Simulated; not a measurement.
Ideal-gas functions of ClFH$_{2}$O$_{2}$Sn, SMILES `[OH][Sn]([OH])([F])[Cl]` at 400 K and 1 bar, from a frequency run at PBE0-D4/def2-TZVP.

Molar mass 207.18 g/mol, point group C1 (symmetry number 1), electronic degeneracy 1, moments of inertia 174.118, 283.244, 292.215 u Å². Harmonic wavenumbers (cm⁻¹, unscaled): 90, 121, 137, 153, 173, 182, 217, 401, 636, 657, 673, 875, 894, 3870, 3876.

Use S(trans) = R[1.5 ln M + 2.5 ln T − 1.1517]; rotational temperatures θ = 24.2544 K / I; S(rot) = R[ln(√π/σ · √(T³/θAθBθC)) + 1.5]; for each mode x = 1.438777 ν̃/T, S = R[x/(eˣ − 1) − ln(1 − e⁻ˣ)] and H = RT x/(eˣ − 1); 1 cm⁻¹ = 0.0119627 kJ/mol; R = 8.31446 J/(mol·K).

**Question.** By hand: the entropy, in J/(mol·K).

**Answer.** Translation 181.5. Rotation: θ = 0.1393, 0.0856, 0.083 K, giving 120.7. Vibration, mode by mode: 17.73, 15.30, 14.28, 13.38, 12.39, 11.98, 10.58, 5.95, 3.04, 2.86, 2.74, 1.54, 1.46, 0.00, 0.00, in all 113.2. Electronic 0.0. Sum 415.4 J/(mol·K).

**Question.** By hand: H − E and G − E in kJ/mol, counted from the electronic energy.

**Answer.** Zero-point energy ½ × 12955 × 0.0119627 = 77.5; thermal vibration 22.3; translation, rotation and pV give 4 RT = 13.3. H − E = 113.1 kJ/mol, and G − E = 113.1 − 400 × 415.4/1000 = -53.1 kJ/mol.

Vibration gives 27 % of the entropy, 47.3 J/(mol·K) of it from the modes under 150 cm⁻¹: soft modes count most, and the harmonic formula is weakest for them. The sum counts one conformer and one mirror image; others add a mixing term.

Wall times of runs on this molecule (7 atoms): PBE0-D4/def2-TZVP relaxation, 30 s; PBE0-D4/def2-TZVP vibrational analysis, 88 s. They ran on 4 threads of Arm Neoverse V2. The hosts were shared, so the times are rough. The program was a development build.
